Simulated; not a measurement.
Consider the ligand exchange at the Si–C bond: `C[SiH]1CN1` + NH₃ → `N[SiH]1CN1` + CH₄.

Isolated molecules relaxed with PBE0-D4/def2-TZVP; ΔE leaves out vibrations. CCSD(T)/CBS adds triple-zeta CCSD(T) − MP2 to the extrapolated MP2 energy (def2 sets, frozen cores). This one scheme is used for every species. DFT in def2-TZVPP. One conformer a species, not always the lowest.

`C[SiH]1CN1`:

```xyz
11

C     1.031   -0.348    1.269
Si   -0.538    0.169    0.415
C    -0.490    0.742   -1.320
N    -1.096   -0.596   -1.021
H     0.859   -1.214    1.914
H     1.798   -0.609    0.538
H     1.414    0.461    1.897
H    -1.599    0.584    1.362
H     0.480    0.743   -1.818
H    -1.185    1.456   -1.757
H    -0.673   -1.389   -1.478
```

NH₃:

Z-matrix (Å, degrees):
```
N
H 1 1.013
H 1 1.013 2 107.1
H 1 1.013 2 107.1 3 -114.5
```

`N[SiH]1CN1`:

Z-matrix (Å, degrees):
```
Si
C 1 1.828
N 1 1.693 2 50.6
N 1 1.694 2 129.3 3 97.0
H 1 1.481 2 118.4 3 -111.0
H 2 1.092 1 118.3 3 106.0
H 2 1.089 1 125.2 3 -99.4
H 3 1.006 1 134.4 2 -111.2
H 4 1.005 1 122.9 2 -28.0
H 4 1.005 1 121.9 2 134.8
```

CH₄:

Cartesian coordinates in Å:
```
C 0.000 0.000 0.000
H 0.714 0.008 -0.823
H -0.114 1.010 0.392
H 0.364 -0.657 0.790
H -0.963 -0.361 -0.358
```

Question: Is it downhill or uphill in electronic energy at CCSD(T)/CBS, and by how much? (Best estimate.)

Answer: the program gave: Downhill: ΔE = -0.68 eV.

Question: What do these levels give: B97M-V, ωB97X-V, PBE-QIDH, PBE0, HF/def2-QZVPP, MP2/CBS(def2)? (An estimate is asked.)

Answer: Computed: B97M-V -0.70, ωB97X-V -0.69, PBE-QIDH -0.68, PBE0 -0.65, HF/def2-QZVPP -0.82, MP2/CBS(def2) -0.70 eV.

Largest T1 diagnostic among the species: 0.011.

At CCSD(T), def2-SVP lies +0.03 eV from the extrapolated value and def2-TZVPP +0.01 eV. From PBE to PBE0 (25 % exact exchange), in def2-TZVPP and without D4, ΔE moves by −0.03 eV. Leaving LDA and LC-ωPBE aside and taking each functional with its dispersion term where it has one, the values, not all of them listed here, spread over 0.15 eV, from BHLYP-D4 to revPBE-D4. LDA lies −0.04 eV from PBE without D4.

Wall-clock times of runs on species here (4 to 11 atoms): revPBE-D4/def2-TZVPP single point (4 runs), 0.25 to 2.5 s each; CCSD(T)/def2-SVP single point (4 runs), 0.2 to 3.5 s each; LC-wPBE/def2-TZVPP single point (3 runs), 0.75 to 3 s each; wB97X-V/def2-TZVPP single point (4 runs), 0.75 to 9.5 s each; PBE0-D4/def2-TZVP relaxation (4 runs), 0.85 to 34 s each; PBE0-D4/def2-TZVP vibrational analysis (4 runs), 1.7 s to 2.6 min each. They ran on 2 threads of various AMD EPYC, Arm Neoverse and Intel Xeon processors (where recorded). Some hosts were shared with other jobs. The program was a development build.
